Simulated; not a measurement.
Consider the hydrogenolysis of a Ge–Cl bond: `[CH3][GeH]([Cl])[C]#N` + H₂ → `[CH3][GeH2][C]#N` + HCl.

Calculated with an electronic-structure code (gas phase, PBE0-D4/def2-TZVP geometries, no zero-point term in ΔE). CCSD(T)/CBS adds triple-zeta CCSD(T) − MP2 to the extrapolated MP2 energy (def2 sets, frozen cores). This one scheme is used for every species. DFT in def2-TZVPP. HSE06 is defined as in plane-wave codes. For Ge outer-core shells are correlated without core-valence functions, which leaves a few kJ/mol of doubt a bond. Scalar relativity is left out up to krypton.

| level | ΔE (kJ/mol) | difference from CCSD(T)/CBS |
| --- | --- | --- |
| BLYP-D4 | 55.7 | 5.4 |
| r2SCAN-D4 | 55.8 | 5.5 |
| r2SCANh-D4 | 54.8 | 4.5 |
| HSE06-D4 | 51.1 | 0.8 |
| BHLYP-D4 | 52.7 | 2.4 |
| CAM-B3LYP-D4 | 47.5 | -2.8 |
| PBE-QIDH | 51.4 | 1.1 |
| BLYP | 45.8 | -4.5 |
| r2SCAN | 54.5 | 4.2 |
| r2SCANh | 53.4 | 3.1 |
| r2SCAN0 | 51.9 | 1.6 |
| HSE06 | 46.9 | -3.4 |
| LC-ωPBE | 42.7 | -7.6 |
| RPA@PBE/def2-TZVPP | 46.1 | -4.2 |
| MP2/def2-SVP | 49.4 | -0.9 |
| SCS-MP2/def2-QZVPP | 54.5 | 4.2 |
| CCSD(T)/CBS | 50.3 | 0 |

Problem. What do rigid-rotor, harmonic-oscillator terms from PBE0-D4/def2-TZVP frequencies (298.15 K, 1 bar) make of the CCSD(T)/CBS value? (Estimate.)

Solution. The calculation gave: ΔZPE = +8.0 kJ/mol, ΔH = +55.1 kJ/mol, ΔS = 23 J/(mol·K), ΔG = +48.3 kJ/mol.

Largest T1 diagnostic among the species: 0.012.

At CCSD(T), def2-SVP lies −8.7 kJ/mol from the extrapolated value and def2-TZVPP −1.3 kJ/mol. Leaving LDA and LC-ωPBE aside and taking each functional with its dispersion term where it has one, the values, not all of them listed here, spread over 9.3 kJ/mol, from CAM-B3LYP-D4 to revPBE-D4. LDA lies −4.8 kJ/mol from PBE without D4. The D4 term adds +8.1 kJ/mol with B3LYP and +4.4 kJ/mol with PBE0; it sums over pairs of atoms, weighted by their polarisabilities, and B3LYP, whose exchange is more repulsive, gets the larger term.

CCSD(T)/CBS has its own doubt, a few kJ/mol and more with outer-core shells, so smaller differences from it don't rank the levels.

B3LYP here is the variant with VWN-RPA as its local correlation; programs differ in this.

Wall-clock times of runs on species here (2 to 9 atoms): CCSD(T)/def2-QZVPP single point (2 runs), 0.15 to 0.95 s each on 2 threads; PBE-D4/def2-TZVPP single point (4 runs), 0.1 to 3.8 s each on 2 to 4 threads; CAM-B3LYP-D4/def2-TZVPP single point (4 runs), 0.1 to 6.6 s each on 2 to 4 threads; r2SCANh-D4/def2-TZVPP single point (4 runs), 0.2 to 7.1 s each on 2 to 4 threads; PBE0-D4/def2-TZVP relaxation (4 runs), 0.15 to 23 s each on 2 to 4 threads; PBE0-D4/def2-TZVP vibrational analysis (4 runs), 0.15 s to 4.5 min each on 2 to 4 threads. The processor was Arm Neoverse V2 (where recorded). Some hosts were shared, so the times are rough. The program was a development build.
